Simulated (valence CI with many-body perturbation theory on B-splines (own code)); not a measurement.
The numbers below are computed, except where a source is named.
# From CI to CI+MBPT in Db LXVII

Method: valence CI with perturbative core correlation (CI+MBPT): three valence electrons over a frozen Dirac-Fock core [Kr], radial functions for each j: 9 s, 9 p, 10 d, 8 f, 5 g, 3 h, 1 i, with the one-electron correlation potential Σ1, the two-electron term Σ2, the three-electron term Σ3, Breit, model QED; selected CI, second order for the rest (own B-spline code, finite nucleus).

No measured spectrum was set against this ion. As an estimate, large intervals hold to a few tenths of a per cent, small ones and those within an open d or f shell to about a per cent. The list stops below the first excitations out of the core. Only levels of the ground parity were solved; by the run's estimate the other parity begins above the list, which can be wrong where configurations are misplaced.

Each rung adds one term. CI alone is the Dirac-Coulomb CI over the frozen core; QED comes last and gives the full result, which names the levels. Energies are above (4d3/2^3) J=3/2 on the same rung, in cm⁻¹.

Levels are named by their leading jj configuration (3d3/2^4 stands for four electrons in 3d with j = 3/2), which in mixed levels can hold well under half, so a name can repeat and another be missing. Letters in brackets count levels of one name in rising energy.

```csv
Level,CI alone,+ Σ1,+ Σ2,+ Σ3,+ Breit,Full
(4d3/2^2 4d5/2) J=5/2 [a],897930,899982,901437,901487,886782,888823
(4d3/2^2 4d5/2) J=3/2,924682,926731,927463,927957,914107,916142
(4d3/2^2 4d5/2) J=9/2,958106,960178,958448,958460,939593,941632
(4d3/2^2 4d5/2) J=7/2,959875,961946,961003,960752,943310,945355
(4d3/2^2 4d5/2) J=1/2,955199,957250,957505,957997,943597,945634
(4d3/2^2 4d5/2) J=5/2 [b],1084310,1086380,1084560,1084090,1069940,1072000
(4d3/2 4d5/2^2) J=7/2,1840560,1844660,1847410,1847480,1817690,1821770
```

Task: How does the ionisation energy move along the ladder, and which term matters most?

Result: CI alone 4710.5, + Σ1 4713.7, + Σ2 4715.9, + Σ3 4715.8, + Breit 4710.7, + QED 4711.0 eV. The largest step is Breit, -5.1 eV. NIST lists 4710 ± 40 eV (theoretical).

Run time: the calculation behind this took 47 s (wall time) on one thread of Arm Neoverse V2. The host was shared, so the time is rough.
